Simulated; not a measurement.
Nudged elastic band run: CH4BFO

Input:

```yaml
crystal:
  periodic: [false, false, false]
  atoms:
    - { symbol: C, position_ang: [-0.196569, 1.049384, -0.058776] }
    - { symbol: O, position_ang: [0.129504, -0.158209, -0.716679] }
    - { symbol: B, position_ang: [0.27718, -1.302363, -0.029768] }
    - { symbol: F, position_ang: [0.585789, -2.398489, -0.728361] }
    - { symbol: H, position_ang: [-0.307121, 0.907742, 1.028239] }
    - { symbol: H, position_ang: [-1.139921, 1.437744, -0.470386] }
    - { symbol: H, position_ang: [0.597882, 1.786412, -0.248145] }
    - { symbol: H, position_ang: [0.145256, -1.379221, 1.167976] }
basis:
  gaussian: { orbitals: cc-pVDZ }
hamiltonian:
  xc: pbe0
neb:
  order_check: false
  images: 7
  f_tol: 0.03
  max_iterations: 60
  final_atoms:
    - { symbol: C, position_ang: [0.25033995, 0.56573494, 0.01206568] }
    - { symbol: O, position_ang: [-0.89498676, 1.19055684, -0.53148015] }
    - { symbol: B, position_ang: [0.22434925, -0.99581588, 0.05222766] }
    - { symbol: F, position_ang: [1.32145446, -1.6524048, 0.44019859] }
    - { symbol: H, position_ang: [0.48174142, 0.93233199, 1.03959165] }
    - { symbol: H, position_ang: [-1.66431072, 0.6809933, -0.25087957] }
    - { symbol: H, position_ang: [1.12218357, 0.88628531, -0.58844259] }
    - { symbol: H, position_ang: [-0.74877118, -1.66468171, -0.22918127] }
  initial_path:
    images:
      - { positions_ang: [[-0.196569, 1.049384, -0.058776], [0.129504, -0.158209, -0.716679], [0.27718, -1.302363, -0.029768], [0.585789, -2.398489, -0.728361], [-0.307121, 0.907742, 1.028239], [-1.139921, 1.437744, -0.470386], [0.597882, 1.786412, -0.248145], [0.145256, -1.379221, 1.167976]] }
      - { positions_ang: [[-0.16145438, 1.05673142, -0.04082213], [-0.08488603, -0.13426731, -0.642561], [0.21961481, -1.27551035, -0.01320174], [0.73688477, -2.23578346, -0.74519848], [-0.24341433, 0.97830115, 1.04546771], [-1.14066873, 1.35756833, -0.51352094], [0.68411836, 1.64988606, -0.29566691], [0.08180554, -1.45392584, 1.14960349]] }
      - { positions_ang: [[-0.12633977, 1.06407885, -0.02286826], [-0.29927606, -0.11032562, -0.56844299], [0.16204963, -1.24865771, 0.00336452], [0.88798054, -2.07307791, -0.76203597], [-0.17970767, 1.0488603, 1.06269642], [-1.14141647, 1.27739266, -0.55665588], [0.77035471, 1.51336011, -0.34318882], [0.01835509, -1.52863068, 1.13123097]] }
      - { positions_ang: [[-0.09122515, 1.07142627, -0.00491438], [-0.51366609, -0.08638393, -0.49432499], [0.10448444, -1.22180506, 0.01993078], [1.0390763, -1.91037237, -0.77887345], [-0.116001, 1.11941945, 1.07992513], [-1.1421642, 1.19721699, -0.59979082], [0.85659107, 1.37683417, -0.39071073], [-0.04509537, -1.60333552, 1.11285846]] }
      - { positions_ang: [[-0.05611054, 1.0787737, 0.01303949], [-0.72805612, -0.06244224, -0.42020698], [0.04691925, -1.19495241, 0.03649704], [1.19017207, -1.74766683, -0.79571093], [-0.05229434, 1.18997861, 1.09715384], [-1.14291194, 1.11704131, -0.64292577], [0.94282743, 1.24030822, -0.43823263], [-0.10854582, -1.67804037, 1.09448595]] }
      - { positions_ang: [[0.02050208, 0.95051401, 0.01279604], [-0.76978878, 0.25080753, -0.44802528], [0.09127675, -1.14516828, 0.0404297], [1.22299267, -1.72385132, -0.48673355], [0.0812146, 1.12556695, 1.08276329], [-1.27326164, 1.00802931, -0.54491422], [0.98766646, 1.1518025, -0.47578512], [-0.26860216, -1.6747007, 0.76356914]] }
      - { positions_ang: [[0.09711471, 0.82225432, 0.01255259], [-0.81152144, 0.5640573, -0.47584357], [0.13563425, -1.09538414, 0.04436235], [1.25581327, -1.70003581, -0.17775617], [0.21472354, 1.0611553, 1.06837274], [-1.40361133, 0.8990173, -0.44690267], [1.0325055, 1.06329677, -0.51333761], [-0.4286585, -1.67136104, 0.43265234]] }
      - { positions_ang: [[0.17372733, 0.69399463, 0.01230913], [-0.8532541, 0.87730707, -0.50366186], [0.17999175, -1.04560001, 0.048295], [1.28863386, -1.6762203, 0.13122121], [0.34823248, 0.99674364, 1.0539822], [-1.53396103, 0.7900053, -0.34889112], [1.07734454, 0.97479104, -0.5508901], [-0.58871484, -1.66802137, 0.10173553]] }
      - { positions_ang: [[0.25033995, 0.56573494, 0.01206568], [-0.89498676, 1.19055684, -0.53148015], [0.22434925, -0.99581588, 0.05222766], [1.32145446, -1.6524048, 0.44019859], [0.48174142, 0.93233199, 1.03959165], [-1.66431072, 0.6809933, -0.25087957], [1.12218357, 0.88628531, -0.58844259], [-0.74877118, -1.66468171, -0.22918127]] }
```

Launched with:

```bash
$ dft run input.yaml --threads 1 --pin off --max-ram 2048MiB --backend cpu --events-out ev --progress --plain --runs-dir out
```

Output, in part (warnings, iteration lines, the closing report on the highest movable image, with atoms numbered from 0):

```
NEB end point (image 0): max|allowed force component| = 2.864e-3 eV/Å (the criterion of neb.relax_end_points is 1.000e-2)
NEB end point (image 8): max|allowed force component| = 1.532e-2 eV/Å (the criterion of neb.relax_end_points is 1.000e-2)
NEB iter   1: max|band force component| = 3.927e1 eV/Å  barrier→ = 15.4653 eV  barrier← = 13.8449 eV  Δτ_max = 0.2000 Å  (217 SCF iters)
NEB iter   2: max|band force component| = 2.116e1 eV/Å  barrier→ = 7.9690 eV  barrier← = 6.3487 eV  Δτ_max = 0.1964 Å  (200 SCF iters)
NEB iter   3: max|band force component| = 7.224e0 eV/Å  barrier→ = 4.4774 eV  barrier← = 2.8571 eV  Δτ_max = 0.2000 Å  (199 SCF iters)
NEB iter   4: max|band force component| = 4.054e0 eV/Å  barrier→ = 4.8050 eV  barrier← = 3.1846 eV  Δτ_max = 0.2000 Å  (200 SCF iters)
NEB iter   5: max|band force component| = 4.409e0 eV/Å  barrier→ = 4.6163 eV  barrier← = 2.9960 eV  Δτ_max = 0.0970 Å  (197 SCF iters)
NEB iter   6: max|band force component| = 1.655e0 eV/Å  barrier→ = 4.0236 eV  barrier← = 2.4033 eV  Δτ_max = 0.1922 Å  (180 SCF iters)
NEB iter   7: max|band force component| = 7.633e0 eV/Å  barrier→ = 3.9763 eV  barrier← = 2.3560 eV  Δτ_max = 0.0994 Å  (184 SCF iters)
NEB iter   8: max|band force component| = 1.774e0 eV/Å  barrier→ = 2.9215 eV  barrier← = 1.3012 eV  Δτ_max = 0.1982 Å  (177 SCF iters)
NEB iter   9: max|band force component| = 1.553e0 eV/Å  barrier→ = 3.5632 eV  barrier← = 1.9429 eV  Δτ_max = 0.1919 Å  (180 SCF iters)
NEB iter  10: max|band force component| = 1.202e0 eV/Å  barrier→ = 4.1716 eV  barrier← = 2.5512 eV  Δτ_max = 0.0708 Å  (187 SCF iters)
NEB iter  11: max|band force component| = 6.180e-1 eV/Å  barrier→ = 4.0636 eV  barrier← = 2.4432 eV  Δτ_max = 0.0981 Å  (172 SCF iters)
NEB iter  12: max|band force component| = 2.120e0 eV/Å  barrier→ = 3.8237 eV  barrier← = 2.2034 eV  CI = image 3  Δτ_max = 0.1955 Å  (176 SCF iters)
NEB iter  13: max|band force component| = 6.710e-1 eV/Å  barrier→ = 3.9348 eV  barrier← = 2.3144 eV  CI = image 3  Δτ_max = 0.1988 Å  (181 SCF iters)
NEB iter  14: max|band force component| = 6.583e-1 eV/Å  barrier→ = 3.8954 eV  barrier← = 2.2751 eV  CI = image 3  Δτ_max = 0.1989 Å  (172 SCF iters)
NEB iter  15: max|band force component| = 5.375e-1 eV/Å  barrier→ = 3.8363 eV  barrier← = 2.2159 eV  CI = image 3  Δτ_max = 0.1894 Å  (183 SCF iters)
NEB iter  16: max|band force component| = 3.533e-1 eV/Å  barrier→ = 3.7941 eV  barrier← = 2.1738 eV  CI = image 3  Δτ_max = 0.1877 Å  (177 SCF iters)
NEB iter  17: max|band force component| = 5.191e-1 eV/Å  barrier→ = 3.7637 eV  barrier← = 2.1434 eV  CI = image 3  Δτ_max = 0.0986 Å  (186 SCF iters)
NEB iter  18: max|band force component| = 6.243e-1 eV/Å  barrier→ = 3.7646 eV  barrier← = 2.1442 eV  CI = image 3  Δτ_max = 0.0505 Å  (176 SCF iters)
NEB iter  19: max|band force component| = 4.961e-1 eV/Å  barrier→ = 3.7622 eV  barrier← = 2.1418 eV  CI = image 3  Δτ_max = 0.0502 Å  (167 SCF iters)
NEB iter  20: max|band force component| = 3.036e-1 eV/Å  barrier→ = 3.7618 eV  barrier← = 2.1415 eV  CI = image 3  Δτ_max = 0.0501 Å  (171 SCF iters)
NEB iter  21: max|band force component| = 1.564e-1 eV/Å  barrier→ = 3.7618 eV  barrier← = 2.1414 eV  CI = image 3  Δτ_max = 0.0500 Å  (161 SCF iters)
NEB iter  22: max|band force component| = 9.110e-2 eV/Å  barrier→ = 3.7617 eV  barrier← = 2.1414 eV  CI = image 3  Δτ_max = 0.0501 Å  (159 SCF iters)
NEB iter  23: max|band force component| = 8.259e-2 eV/Å  barrier→ = 3.7617 eV  barrier← = 2.1414 eV  CI = image 3  Δτ_max = 0.0501 Å  (156 SCF iters)
NEB iter  24: max|band force component| = 8.536e-2 eV/Å  barrier→ = 3.7617 eV  barrier← = 2.1414 eV  CI = image 3  Δτ_max = 0.1004 Å  (151 SCF iters)
NEB iter  25: max|band force component| = 1.415e-1 eV/Å  barrier→ = 3.7617 eV  barrier← = 2.1414 eV  CI = image 3  Δτ_max = 0.1001 Å  (152 SCF iters)
NEB iter  26: max|band force component| = 2.613e-1 eV/Å  barrier→ = 3.7617 eV  barrier← = 2.1414 eV  CI = image 3  Δτ_max = 0.1000 Å  (152 SCF iters)
NEB iter  27: max|band force component| = 2.909e-1 eV/Å  barrier→ = 3.7617 eV  barrier← = 2.1414 eV  CI = image 3  Δτ_max = 0.0500 Å  (149 SCF iters)
NEB iter  28: max|band force component| = 2.220e-1 eV/Å  barrier→ = 3.7617 eV  barrier← = 2.1414 eV  CI = image 3  Δτ_max = 0.0483 Å  (157 SCF iters)
NEB iter  29: max|band force component| = 7.740e-2 eV/Å  barrier→ = 3.7617 eV  barrier← = 2.1414 eV  CI = image 3  Δτ_max = 0.0997 Å  (153 SCF iters)
NEB iter  30: max|band force component| = 2.023e-1 eV/Å  barrier→ = 3.7617 eV  barrier← = 2.1414 eV  CI = image 3  Δτ_max = 0.0500 Å  (145 SCF iters)
NEB iter  31: max|band force component| = 6.683e-2 eV/Å  barrier→ = 3.7617 eV  barrier← = 2.1414 eV  CI = image 3  Δτ_max = 0.0257 Å  (134 SCF iters)
NEB iter  32: max|band force component| = 3.459e-2 eV/Å  barrier→ = 3.7617 eV  barrier← = 2.1414 eV  CI = image 3  Δτ_max = 0.0151 Å  (136 SCF iters)
NEB iter  33: max|band force component| = 1.863e-2 eV/Å  barrier→ = 3.7617 eV  barrier← = 2.1414 eV  CI = image 3  Δτ_max = 0.0000 Å  (311 SCF iters)
Total energy: -6534.28764883 eV, -240.1306419951 hartree
Atom 0 at     0.099165     0.732115     0.184967 Å, force     0.000045     0.000021    -0.000020 eV/Å
Atom 1 at    -0.997390    -0.215790    -0.517989 Å, force     0.000001    -0.000012    -0.000008 eV/Å
Atom 2 at     0.148110    -0.912594     0.070930 Å, force    -0.000010    -0.000009     0.000007 eV/Å
Atom 3 at     1.057561    -1.427160    -0.814490 Å, force     0.000001    -0.000000     0.000001 eV/Å
Atom 4 at    -0.248136     1.206154     1.099453 Å, force    -0.000011    -0.000009     0.000003 eV/Å
Atom 5 at    -0.758875     0.975830    -0.685686 Å, force    -0.000025     0.000008     0.000006 eV/Å
Atom 6 at     0.887389     1.086982    -0.486130 Å, force     0.000000    -0.000001     0.000009 eV/Å
Atom 7 at    -0.095824    -1.502537     1.093045 Å, force    -0.000001     0.000003     0.000002 eV/Å
Dipole moment:    -0.125836     0.715431     0.089888 e Å
```

The forces met the threshold. The profile has 2 maxima (images 3, 5) with wells between them (image 4): this band takes more than one step, which may be the mechanism or a detour left from its start path. Neighbouring images differ by up to 3.0 eV, so the band resolves the path poorly. A vibrational analysis at the climbing image gives one clearly imaginary mode, 1488i cm⁻¹: a first-order saddle point. The orbitals stay closed-shell, which can raise the energy where a bond breaks towards radicals; this wasn't checked here.

Final band (atoms are numbered from 1 in the order of the input):

| image | path coordinate (Å) | energy (eV) | C1–H6 (Å) | O2–B3 (Å) | C1–B3 (Å) |
| --- | --- | --- | --- | --- | --- |
| 0 | 0.00 | 0.00 | 1.10 | 1.34 | 2.40 |
| 1 | 0.94 | 0.30 | 1.10 | 1.35 | 2.39 |
| 2 | 1.88 | 0.71 | 1.08 | 1.35 | 2.20 |
| 3 | 2.82 | 3.76 | 1.25 | 1.46 | 1.65 |
| 4 | 3.83 | 1.76 | 1.97 | 1.88 | 1.55 |
| 5 | 4.84 | 1.80 | 1.96 | 2.33 | 1.58 |
| 6 | 5.86 | 1.78 | 1.97 | 2.23 | 1.57 |
| 7 | 6.87 | 1.70 | 1.95 | 2.44 | 1.57 |
| 8 | 7.89 | 1.62 | 1.94 | 2.52 | 1.56 |

The run took 14 min on 1 thread of Arm Neoverse N1 (shared host), peak memory 0.15 GiB.
